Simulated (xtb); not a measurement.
C5H7F, SMILES C1(CCC=1C)F. All values are semi-empirical tight-binding results from xtb (GFN2-xTB unless named), good for trends rather than for accurate numbers. Coordinates come from a GFN2-xTB optimisation. The structure was generated by enumeration, and PubChem lists no compound with its InChIKey, so it may never have been made.

Optimised geometry:

```xyz
13

C      1.9193    -0.3803    -0.7166
C      0.4904    -0.3006    -0.3221
C     -0.2709     0.5066     0.4100
F     -0.0366     1.6254     1.1163
C     -1.5547    -0.2352     0.2112
C     -0.6903    -1.1943    -0.6503
H      2.0825    -1.2457    -1.3538
H      2.2196     0.5169    -1.2571
H      2.5566    -0.4659     0.1631
H     -2.3291     0.3030    -0.3323
H     -1.9835    -0.6791     1.1078
H     -0.6177    -2.2092    -0.2642
H     -0.9616    -1.2250    -1.7037
```
Charge 0, spin multiplicity 1.

A frequency run showed that this geometry is not a minimum.

point group as xtb finds it: Cs
orbital gap: 4.95 eV
dipole moment: 2.37 D
static polarisability (D4 model): 57.4 bohr³
solvation energy, GFN2-xTB/ALPB(water): -2.1 kcal/mol
solvation energy, GFN2-xTB/ALPB(thf): -5.3 kcal/mol

Computed IR lines (harmonic; lines under 4 % of the strongest left out, lines within 3 cm⁻¹ merged):
ν (cm⁻¹): 416 (w), 646 (w), 752 (m), 959 (w), 1105 (s), 1176 (w), 1255 (s), 1300 (vs), 1399 (w), 1476 (w), 1782 (s), 3005 (s), 3009 (s), 3014 (m), 3045 (m) (against the strongest line: vs over 80 %, s over 45 %, m over 15 %, w over 4 %, vw less). 1 imaginary mode(s) remain.

Computed atomic charges and the Wiberg bond orders between heavy atoms:
charges (e) C1 -0.10, C2 -0.02, C3 0.14, F4 -0.23, C5 -0.07, C6 -0.07, H7 0.05, H8 0.05, H9 0.05, H10 0.05, H11 0.05, H12 0.05, H13 0.05. Bond orders C1–C2 1.04, C2–C3 1.79, C3–F4 0.95, C3–C5 1.01, C2–C6 1.00, C5–C6 0.99.
